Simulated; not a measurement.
Reactions of BH$_{6}$NSn, SMILES `N[BH][SnH3]`.

Calculated with an electronic-structure code (gas phase, PBE0-D4/def2-TZVP geometries, no zero-point term in ΔE). CBS: MP2 limit from def2 TZ/QZ plus the TZ coupled-cluster correction, frozen cores. This one scheme is used for every species, atoms too. Double bonds are as drawn, so ΔE can hold a change between cis and trans. Functionals use def2-TZVPP. No spin–orbit coupling; open shells (•) take unrestricted orbitals. Spin–orbit coupling would lower the free atoms: a little for B; strongly for Sn. Elements past krypton have def2 core potentials. For Ga, Sn outer-core shells are correlated without core-valence functions, so the limit isn't a true one: a few kJ/mol of doubt a bond, and 10 to 20 or more in all where bonds break to atoms. Scalar relativity is left out up to krypton. One conformer a species, not always the lowest.

```tsv
reaction	ωB97M-V (eV)	CCSD(T)/CBS(def2) (eV)
`N[BH][SnH3]` + `CCN[SiH2]Cl` → `CC[NH][SnH3]` + `NB[SiH2]Cl`	1.00	0.93
`N[BH][SnH3]` → `[BH2][SnH2][NH2]`	1.78	1.67
`N[BH][SnH3]` + `NC1C=C1` → `NBC1C=C1` + `[NH2][SnH3]`	-0.56	-0.58
`N[BH][SnH3]` + `CCCl` → `CC(Cl)BN` + `[SnH4]`	-0.08	0.01
`N[BH][SnH3]` + `CO/C(C)=C\F` → `C/C(BN)=C\F` + `C[O][SnH3]`	-1.05	-1.11
`N[BH][SnH3]` + `C[CH2][GaH][NH2]` → `CC[BH][SnH3]` + `[NH2][GaH][NH2]`	0.99	0.95
`N[BH][SnH3]` + CH₃NH₂ → `CNBN` + `[SnH4]`	-1.08	-0.97
`N[BH][SnH3]` + `C[SiH2]N` → `C[SiH2][NH][SnH3]` + `BN`	-0.08	-0.12
`N[BH][SnH3]` + `CBN` → `CBNBN` + `[SnH4]`	-0.85	-0.78
`N[BH][SnH3]` → B• + 6 H• + N• + Sn•	28.26	28.20
```

Largest T1 diagnostic: 0.014, for `N[BH][SnH3]`.

Wall times of runs on species here (5 to 13 atoms): PBE0-D4/def2-TZVPP single point (24 runs), 0.6 to 3.9 s each on 2 to 4 threads; CCSD(T)/def2-TZVPP single point (24 runs), 2.1 s to 8.5 min each on 2 to 4 threads, plus one NVIDIA H100 GPU for one of the runs. They ran on various AMD EPYC, Arm Neoverse and Intel Xeon processors (where recorded). Some hosts and some GPUs were shared, so the times are rough. The program was a development build.
